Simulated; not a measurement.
C₂₁H₂₈, a nanocrystal cut from hexagonal diamond. The state is a triplet with charge 0. Geometry PBE-D4/def2-SVP, that of the neutral singlet; atoms count from 1.

Cartesian coordinates in Å:
```
C 1.119 2.845 0.502
C 0.851 1.590 1.369
C -2.129 1.235 0.941
C -2.331 0.020 1.876
C -0.783 2.206 -0.990
C 0.714 2.555 -0.955
C -1.076 0.930 -0.145
C 0.266 0.446 0.516
C -1.514 -1.166 1.355
C -0.010 -0.832 1.383
C 1.550 1.373 -1.473
C 1.279 0.090 -0.633
C 2.596 -0.451 -0.037
C 0.842 -2.007 0.867
C 2.329 -1.643 0.912
C -1.636 -0.240 -1.010
C -1.907 -1.499 -0.098
C -0.653 -0.596 -2.127
C 0.657 -1.058 -1.484
C -1.085 -2.709 -0.569
C 0.403 -2.323 -0.577
H 0.548 3.718 0.880
H 2.191 3.131 0.539
H 0.151 1.818 2.199
H 1.779 1.237 1.862
H -1.834 2.137 1.515
H -3.075 1.506 0.424
H -2.008 0.259 2.912
H -3.403 -0.261 1.939
H -1.365 3.064 -0.590
H -1.123 2.073 -2.039
H 0.904 3.451 -1.581
H -1.696 -2.059 1.993
H 0.283 -0.620 2.436
H 2.627 1.639 -1.417
H 1.339 1.194 -2.549
H 3.140 0.362 0.486
H 3.249 -0.750 -0.885
H 0.652 -2.897 1.507
H 2.612 -1.389 1.955
H 2.940 -2.525 0.626
H -2.595 0.107 -1.453
H -2.989 -1.748 -0.129
H -0.479 0.275 -2.788
H -1.070 -1.381 -2.788
H 1.391 -1.315 -2.278
H -1.246 -3.564 0.123
H -1.415 -3.055 -1.568
H 1.008 -3.174 -0.956
```

Single mean-field runs in def2-TZVP are fitted with def2-universal-jkfit. At PBE0-D4/def2-TZVP a singlet of charge 0 lies 6.66 eV below the triplet at the same geometry.

Q: Estimate the Mulliken populations of the heavy atoms from the PBE0/def2-TZVP orbitals of the program.

A: 
| atom | charge (e) | spin (α − β) |
| --- | --- | --- |
| C1 | -0.16 | -0.06 |
| C2 | -0.20 | -0.12 |
| C3 | -0.28 | 0.02 |
| C4 | -0.04 | -0.12 |
| C5 | -0.13 | -0.17 |
| C6 | 0.04 | 0.10 |
| C7 | 0.08 | 0.12 |
| C8 | 0.11 | 0.10 |
| C9 | 0.01 | 0.04 |
| C10 | 0.16 | -0.19 |
| C11 | -0.10 | -0.19 |
| C12 | 0.08 | 0.19 |
| C13 | -0.28 | -0.03 |
| C14 | 0.02 | 0.08 |
| C15 | -0.02 | -0.16 |
| C16 | -0.21 | 0.10 |
| C17 | 0.18 | -0.21 |
| C18 | -0.11 | -0.11 |
| C19 | -0.17 | 0.05 |
| C20 | -0.19 | 0.00 |
| C21 | 0.25 | -0.30 |
Mulliken values depend strongly on the basis.

Q: Where does the spin sit?

A: Summed by element: C -0.85, H 2.85, of 2 unpaired in all. Largest on single atoms: H49 0.30, C21 -0.30, H46 0.29.

Q: And the Mayer bond orders between heavy atoms (over 0.3)?

A: C1–C2 1.11 (1.55 Å); C1–C6 1.00 (1.54 Å); C2–C8 0.82 (1.54 Å); C3–C4 1.15 (1.55 Å); C3–C7 0.82 (1.54 Å); C4–C9 0.97 (1.53 Å); C5–C6 1.03 (1.54 Å); C5–C7 0.94 (1.56 Å); C6–C11 1.01 (1.54 Å); C7–C8 1.03 (1.57 Å); C7–C16 1.01 (1.56 Å); C8–C10 1.11 (1.57 Å); C8–C12 0.93 (1.57 Å); C9–C10 1.01 (1.54 Å); C9–C17 1.04 (1.54 Å); C10–C14 0.94 (1.54 Å); C11–C12 0.94 (1.56 Å); C12–C13 0.89 (1.54 Å); C12–C19 1.00 (1.56 Å); C13–C15 1.14 (1.55 Å); C14–C15 1.01 (1.53 Å); C14–C21 1.04 (1.54 Å); C16–C17 1.05 (1.58 Å); C16–C18 0.98 (1.53 Å); C17–C20 1.02 (1.54 Å); C18–C19 1.04 (1.53 Å); C19–C21 1.08 (1.58 Å); C20–C21 1.07 (1.54 Å).
